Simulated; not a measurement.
Results of a calculation; reference values are marked as such.
The curium ion Cm2+, configuration [Rn] 5f8.

Level of theory: Dirac Kohn-Sham, PW91, spin-unpolarised, spherical densities, finite nucleus; open shells are shared between the two j in proportion to 2j + 1; Fermi nuclear charge, rms radius 5.8153 fm (a radial shooting solver on a logarithmic mesh with Libxc functionals).

Energy parts (eV):
part                       energy
total                  -852838.43
kinetic                1068367.49
electron-nucleus      -2222052.94
Hartree                 315011.46
exchange-correlation    -14164.44

Orbitals (lengths in bohr, moments of r in powers of bohr; <r^-3> diverges for s and p1/2; r(90%) holds 90 % of the orbital's charge):
orbital     occ.  eigenvalue (eV)  <r^-3>      <r>   <1/r>  r(90%)
1s1/2          2        -128379.9       -  0.01281   132.4  0.0238
2s1/2          2        -24383.44       -  0.05290   33.81  0.0840
2p1/2          2        -23579.01       -  0.04254   33.83  0.0724
2p3/2          4        -18838.86   41300  0.05333   23.95  0.0868
3s1/2          2        -6248.282       -   0.1380   12.25   0.204
3p1/2          2        -5874.376       -   0.1292   12.17   0.196
3p3/2          4        -4770.029   10440   0.1486   9.547   0.223
3d3/2          4        -4174.822    1866   0.1278   9.451   0.199
3d5/2          6        -3956.281    1399   0.1334   8.947   0.206
4s1/2          2        -1640.271       -   0.2987   5.256   0.428
4p1/2          2        -1468.105       -   0.2961   5.150   0.429
4p3/2          4        -1174.011    2820   0.3337   4.251   0.482
4d3/2          4        -899.5198   477.5   0.3287   4.075   0.486
4d5/2          6        -846.2249   347.9   0.3397   3.898   0.502
4f5/2          6        -484.7709   88.20   0.3250   3.647   0.501
4f7/2          8        -470.3827   82.07   0.3303   3.580   0.509
5s1/2          2        -380.3789       -   0.6143   2.363   0.866
5p1/2          2        -311.1039       -   0.6354   2.253   0.904
5p3/2          4        -237.9234   698.2   0.7154   1.913    1.02
5d3/2          4        -136.0704   99.60   0.7912   1.692    1.15
5d5/2          6        -125.1746   71.29   0.8192   1.623    1.19
5f5/2    3.42857         -17.5153   8.578    1.252   1.077    2.04
5f7/2    4.57143         -16.1971   7.678    1.298   1.043    2.12
6s1/2          2         -66.1394       -    1.360  0.9847    1.94
6p1/2          2         -45.9549       -    1.519  0.8708    2.19
6p3/2          4         -34.5385   102.1    1.775  0.7254    2.57

The highest occupied level is 5f7/2 at -16.197 eV. Summed over all electrons, <r^2> = 55.67 bohr^2, which gives a Langevin (diamagnetic) susceptibility term of -44.1 x 10^-6 cm^3/mol. The electron density at the nucleus is 8.671e+06 e/bohr^3.

Timing: the calculation behind this took 0.2 s on one thread (processor not recorded).
